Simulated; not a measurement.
Isolated molecules relaxed with PBE0-D4/def2-TZVP; ΔE leaves out vibrations. CBS: MP2 limit from def2 TZ/QZ plus the TZ coupled-cluster correction, frozen cores. This one scheme is used for every species. Functionals use def2-TZVPP. One conformer a species, not always the lowest.

Reaction (formal exchange of groups at a B–O bond): `NCB(O)O` + `CC1C=N1` → `NCBO` + `CC1(O)C=N1`

```csv
level,ΔE (kJ/mol)
B2PLYP,183.2
HF/def2-TZVPP,188.3
```

**Question.** What does CCSD(T)/CBS give? (Best estimate.)

**Answer.** Computed: +181.7 kJ/mol. The listed levels differ from it by 1.5, 6.6 kJ/mol.

Largest T1 diagnostic among the species: 0.012.

From PBE to PBE0 (25 % exact exchange), in def2-TZVPP and without D4, ΔE moves by +4.8 kJ/mol.

CCSD(T)/CBS has its own doubt, a few kJ/mol and more with outer-core shells, so smaller differences from it don't rank the levels.

Wall-clock times of runs on species here: PBE0-D4/def2-TZVP vibrational analysis (2 runs), 97 s to 3.1 min each. They ran on 2 threads of Arm Neoverse V1. Shared hosts; development build.
